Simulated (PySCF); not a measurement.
## Assigning NMR signals

Mapped SMILES: `[CH3:1][O:2][C@:3]1([C:4]([CH3:5])=[O:6])[CH2:7][SiH2:8]1`; H(Xn) means a hydrogen on atom n. Ha(C7), Ha(Si8) are pro-R; Hb(C7), Hb(Si8) are pro-S.

[PySCF: shielding tensors at PBE0/pcSseg-1 (GIAO); geometry: GFN2-xTB; equivalent nuclei averaged; no relativistic terms; in vacuum; one computed conformer]

References, each an isolated molecule treated in the same way: $^{13}$C (186.93 ppm), $^{1}$H (31.72 ppm) against TMS.

(1) Assign these signals to the numbered atoms. $^{13}$C{$^{1}$H} NMR (computed): δ 213.4, 79.3, 56.9, 24.4, 13.7.

(2) Assign these signals to the numbered atoms. $^{1}$H NMR (300 MHz, computed): δ 3.43 (s, 3H), 3.11 (m, 1H), 2.86 (m, 1H), 2.49 (s, 3H), 2.13 (m, 1H), 1.49 (m, 1H).

Results:

(1) 
213.4 → C4, ketone carbonyl carbon: low-lying n→π* states of the double bond to the heteroatom give a large paramagnetic term (-275 ppm)
79.3 → C3, three-membered-ring carbon: pulled downfield by the heteroatom
56.9 → C1, methyl carbon bonded to O: deshielded by the electronegative neighbour
24.4 → C5, methyl carbon α to a carbonyl: α to the electron-withdrawing carbonyl group
13.7 → C7, three-membered-ring carbon: carbons of three-membered rings are unusually shielded

(2) 
| δ (ppm) | atoms | environment | reason |
| --- | --- | --- | --- |
| 3.43 | H(C1) | hydrogen on a methyl carbon bonded to O | its carbon carries O, an electronegative neighbour |
| 3.11 | Hb(Si8) | hydrogen on a silicon bonded to 2 C, in a 3-membered ring | – |
| 2.86 | Ha(Si8) | hydrogen on a silicon bonded to 2 C, in a 3-membered ring | – |
| 2.49 | H(C5) | hydrogen on a methyl carbon α to a carbonyl | α to C=O |
| 2.13 | Ha(C7) | hydrogen on a three-membered-ring carbon | – |
| 1.49 | Hb(C7) | hydrogen on a three-membered-ring carbon | cyclopropane-type protons are shielded by the ring |

Shifts are as computed. Against solution values, carbons near 30 ppm lie about +3 ppm off and those near 130 ppm about +5 ppm. Of 1211 compounds with measured shifts, 218 miss one by over three times the rms of a fit or turn the order of signals round; such compounds aren't used in these exercises. No couplings were computed; multiplicities are counted from neighbouring protons, with m where these are inequivalent, close in shift, in a saturated or five-membered ring or joined by F or P, and br s for small geminal =CH2 splittings.

The PBE0/pcSseg-1 NMR shielding run behind this (18 atoms in its input) took 1.7 min (wall time) on one thread of Intel Xeon at 2.5 GHz, with a peak memory of 0.9 GiB. The host was shared, so the time is rough.
